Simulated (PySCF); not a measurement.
Someone meant to run B3LYP/6-31G*, IEF-PCM(water) (PySCF) on F₃N, charge +1, doublet, at a GFN2-xTB geometry (a state made from the parent by changing its charge; the spin is typed, not shown lowest).

The PySCF input:
```python
from pyscf import gto, scf, dft, solvent

mol = gto.Mole()
mol.atom = '''
    F     1.21022460   -0.27133743   -0.04835838
    N    -0.00261128    0.00234968    0.24601791
    F    -0.36953559    1.18228890   -0.07900962
    F    -0.83865802   -0.91277900   -0.06397927
'''
mol.basis = '6-31g*'
mol.charge = 1
mol.spin = 1
mol.verbose = 4
mol.build()

mf = dft.UKS(mol)
mf.xc = 'b3lyp'
mf.PCM()
mf.kernel()
```

What the program printed (banner, timings and long lists left out):

```
PySCF version 2.14.0

[INPUT] verbose = 4
[INPUT] num. atoms = 4
[INPUT] num. electrons = 33
[INPUT] charge = 1
[INPUT] spin (= nelec alpha-beta = 2S) = 1
[INPUT] symmetry False subgroup None
[INPUT] Mole.unit = angstrom
[INPUT] Symbol           X                Y                Z      unit          X                Y                Z       unit  Magmom
[INPUT]  1 F      1.210224600000  -0.271337430000  -0.048358380000 AA    2.286993043211  -0.512753430043  -0.091384094028 Bohr   0.0
[INPUT]  2 N     -0.002611280000   0.002349680000   0.246017910000 AA   -0.004934604035   0.004440251680   0.464906471638 Bohr   0.0
[INPUT]  3 F     -0.369535590000   1.182288900000  -0.079009620000 AA   -0.698321058380   2.234202221113  -0.149306543006 Bohr   0.0
[INPUT]  4 F     -0.838658020000  -0.912779000000  -0.063979270000 AA   -1.584833969970  -1.724902322254  -0.120903297950 Bohr   0.0

nuclear repulsion = 138.16949010753
number of shells = 24
number of NR pGTOs = 108
number of NR cGTOs = 56
basis = 6-31g*
ecp = {}

******** <class 'pyscf.dft.uks.UKS'> ********
method = UKS
initial guess = minao
damping factor = 0
level_shift factor = 0
DIIS = <class 'pyscf.scf.diis.CDIIS'>
diis_start_cycle = 1
diis_space = 8
diis_damp = 0
SCF conv_tol = 1e-09
SCF conv_tol_grad = None
SCF max_cycles = 50
direct_scf = True
direct_scf_tol = 1e-13
number electrons alpha = 17  beta = 16
XC library pyscf.dft.libxc version 7.1.2
    S. Lehtola, C. Steigemann, M. J. T. Oliveira, and M. A. L. Marques,  SoftwareX 7, 1–5 (2018)
XC functionals = b3lyp
    P. J. Stephens, F. J. Devlin, C. F. Chabalowski, and M. J. Frisch,  J. Phys. Chem. 98, 11623 (1994)
radial grids:
    Treutler-Ahlrichs [JCP 102, 346 (1995); DOI:10.1063/1.469408] (M4) radial grids

becke partition: Becke, JCP 88, 2547 (1988); DOI:10.1063/1.454033
pruning grids: <function nwchem_prune>
grids dens level: 3
symmetrized grids: False
atomic radii adjust function: <function treutler_atomic_radii_adjust>
small_rho_cutoff = 0
Set gradient conv threshold to 3.16228e-05
tot grids = 56688
init E= -354.861969114313

cycle= 1 E= -353.324906430992  delta_E= 1.54  |g|= 0.872  |ddm|= 1.65
cycle= 2 E= -352.548044188145  delta_E= 0.777  |g|= 1.81  |ddm|= 1.41
cycle= 3 E= -353.618929860725  delta_E= -1.07  |g|= 0.0831  |ddm|= 0.916
cycle= 4 E= -353.621094979925  delta_E= -0.00217  |g|= 0.0335  |ddm|= 0.068
cycle= 5 E= -353.621455016655  delta_E= -0.00036  |g|= 0.00286  |ddm|= 0.0248
cycle= 6 E= -353.621462665656  delta_E= -7.65e-06  |g|= 0.00116  |ddm|= 0.00531
cycle= 7 E= -353.62146399162  delta_E= -1.33e-06  |g|= 0.000244  |ddm|= 0.00243
cycle= 8 E= -353.621464075856  delta_E= -8.42e-08  |g|= 9.3e-05  |ddm|= 0.000541
cycle= 9 E= -353.621464079145  delta_E= -3.29e-09  |g|= 8.22e-05  |ddm|= 0.000127
cycle= 10 E= -353.621464081369  delta_E= -2.22e-09  |g|= 1.73e-05  |ddm|= 5.81e-05
cycle= 11 E= -353.621464081498  delta_E= -1.29e-10  |g|= 1.43e-06  |ddm|= 1.33e-05
Extra cycle  E= -353.621464081498  delta_E= 5.68e-14  |g|= 1.01e-06  |ddm|= 2.04e-06
converged SCF energy = -353.621464081498  <S^2> = 0.75285802  2S+1 = 2.002856
```

**Question.** What went wrong, and how is it mended?

**Answer.** mf.PCM() returns a new object, which wasn't kept. The run ends without an error, but with the wrong result: -353.62146 Eh against -353.73532 Eh for the correct input (71.4 kcal/mol). Mend: mf = mf.PCM().
```diff
 mf.xc = 'b3lyp'
-mf.PCM()
+mf = mf.PCM()
+mf.with_solvent.method = 'IEF-PCM'
+mf.with_solvent.eps = 78.3553
 mf.kernel()
```
